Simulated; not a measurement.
Values are calculated unless marked as measured or tabulated.
Problem. The hassium ion Hs+, [Rn] 5f14 6d5 7s2. Code: a radial shooting solver on a logarithmic mesh with Libxc functionals. Model: non-relativistic Kohn-Sham, r2SCAN, spin-polarised, spherical densities, point nucleus; meta-GGA in the generalised Kohn-Sham scheme. Every spin shell is full or empty, so the densities are truly spherical. Functionals are evaluated on that one density, not self-consistently. Rank these orbital-free kinetic functionals by their error against the exact value of the orbitals, and give that value: Thomas-Fermi, von Weizsacker, TF + vW, TF + vW/9, TF + vW/5, LC94, APBEK, revAPBEK, Perdew 92, Thakkar, PG1, DePristo-Kress, Ernzerhof.

Solution. Exact: 37553.0 hartree. From best to worst, with 100 (|E| - |E exact|)/|E exact| (equal figures are ties): LC94 +0.05, APBEK +0.06, revAPBEK +0.18, DePristo-Kress -0.19, Ernzerhof -0.44, Perdew 92 -0.61, TF + vW/9 -0.62, Thakkar -0.84, TF + vW/5 +2.23, Thomas-Fermi -4.17, PG1 +11.07, TF + vW +27.83, von Weizsacker -68.00.

The calculation behind this took 0.75 s on one thread (processor not recorded).
